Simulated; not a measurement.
Consider the substitution at a C–Ge bond: `[CH3][GeH2][CH]=O` + `NBN` → `NBNC=O` + `[CH3][GeH3]`.

Program: an electronic-structure code. Geometries: PBE0-D4/def2-TZVP. ΔE: electronic, gas phase. CCSD(T)/CBS is the MP2 limit (def2-TZVPP, def2-QZVPP) plus CCSD(T) − MP2 in def2-TZVPP, frozen cores. DFT in def2-TZVPP. For Ge outer-core shells are correlated without core-valence functions, which leaves a few kJ/mol of doubt a bond. Scalar relativity is left out up to krypton. Each species was taken in one conformer, which may not be the lowest.

`[CH3][GeH2][CH]=O`:

Cartesian coordinates in Å:
```
C 0.411 1.252 -0.711
Ge -0.438 -0.474 -0.432
C -0.025 -1.083 1.435
O 0.642 -0.422 2.183
H 0.212 1.621 -1.717
H 0.031 1.971 0.014
H 1.489 1.159 -0.572
H -1.972 -0.406 -0.574
H 0.081 -1.552 -1.404
H -0.430 -2.066 1.777
```

`NBN`:

Cartesian coordinates in Å:
```
N 0.027 -0.617 1.090
B -0.314 0.344 0.118
N 0.224 0.342 -1.184
H 0.672 -1.373 0.940
H -0.365 -0.600 2.012
H -1.099 1.204 0.413
H -0.030 1.034 -1.864
H 0.885 -0.333 -1.525
```

`NBNC=O`:

Cartesian coordinates in Å:
```
N 0.592 -0.506 1.714
B 0.354 0.303 0.600
N -0.316 -0.239 -0.557
C -0.612 0.439 -1.714
O -0.359 1.592 -1.938
H 0.329 -1.474 1.792
H 1.056 -0.151 2.530
H 0.701 1.440 0.597
H -0.615 -1.203 -0.569
H -1.130 -0.202 -2.455
```

`[CH3][GeH3]`:

Z-matrix (Å, degrees):
```
C
Ge 1 1.953
H 1 1.091 2 110.3
H 1 1.090 2 110.3 3 120.0
H 1 1.090 2 110.3 3 -120.0
H 2 1.539 1 110.4 3 -59.8
H 2 1.539 1 110.4 3 60.2
H 2 1.539 1 110.4 3 -179.8
```

| level | ΔE (eV) |
| --- | --- |
| PBE-D4 | -0.58 |
| PBE | -0.58 |

(1) What does CCSD(T)/CBS give? (Estimate.)

Largest T1 diagnostic among the species: 0.015.

## Answers

(1) The program gave: -0.50 eV. The listed levels differ from it by -0.08, -0.08 eV.

In def2-TZVPP, CCSD(T) changes the Hartree–Fock value by +0.13 eV (the triples alone add −0.00 eV) and MP2 changes it by +0.11 eV.

CCSD(T)/CBS has its own doubt, a few kJ/mol and more with outer-core shells, so smaller differences from it don't rank the levels.

Wall times of runs on species here (8 to 10 atoms): PBE-D4/def2-TZVPP single point (4 runs), 2.3 to 5.5 s each on 2 to 4 threads; PBE0-D4/def2-TZVPP single point (4 runs), 2.4 to 5.5 s each on 2 to 4 threads; MP2/def2-QZVPP single point (4 runs), 16 to 47 s each on 2 to 4 threads; PBE0-D4/def2-TZVP relaxation (4 runs), 9.5 to 69 s each on 2 to 4 threads; PBE0-D4/def2-TZVP vibrational analysis (3 runs), 71 s to 4.6 min each on 2 threads; CCSD(T)/def2-TZVPP single point (4 runs), 27 s to 4.7 min each on 2 to 4 threads. They ran on Arm Neoverse N1 or Arm Neoverse V1 (where recorded). Some hosts were shared with other jobs. The program was a development build.
